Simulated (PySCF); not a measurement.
Static polarisabilities and like-pair C6 coefficients by linear response at B3LYP/def2-SVPD (PySCF, frozen core in the response, non-relativistic, gas phase), PBE0-D3(BJ)/def2-SVP geometries, one conformer each; atomic units unless stated.

```csv
label,species,α,C6
P,`C(#N)[Si@H]1[C@H](CO[C@H](C1)F)F`,89.3,3485
Q,`N#C[Si@@H]1C[C@@H](F)OC[C@H]1F`,90.2,3526
R,`FC(F)(F)C(F)(F)[C@]1(F)CS1`,70.7,2469
S,`N#C[C@]1(C(F)F)CO[SiH2]C1`,88.5,3460
T,`N#C[Si@@H]1C[C@@H](F)OC[C@@H]1F`,90.0,3513
U,`C1CCCC(F)C1`,70.5,2298
```

Task: Estimate the unlike-pair coefficients by the rule C6(AB) = 2·C6(AA)·C6(BB) / [C6(AA)·αB/αA + C6(BB)·αA/αB], and compare with the geometric mean, for PS, PT, PU, RT, RU, ST, SU and TU.

Result: 
```
pair  combination rule  geometric mean  ratio
  PS              3473            3473  1.000
  PT              3499            3499  1.000
  PU              2829            2830  1.000
  RT              2939            2945  0.998
  RU              2381            2382  0.999
  ST              3486            3486  1.000
  SU              2819            2820  1.000
  TU              2840            2842  0.999
```

The rule is exact for one-pole polarisabilities and never exceeds the geometric mean; the two meet where both partners have the same effective excitation energy. These unlike-pair values are estimates, not computed integrals.

Cost: 6 timed runs behind this (TDDFT B3LYP/def2-SVPD; inputs of 13 to 18 atoms) took 56 s to 14 min of wall time each (median 4.9 min), on one thread of various Arm Neoverse and Intel Xeon processors (where recorded). Some hosts were shared with other jobs.
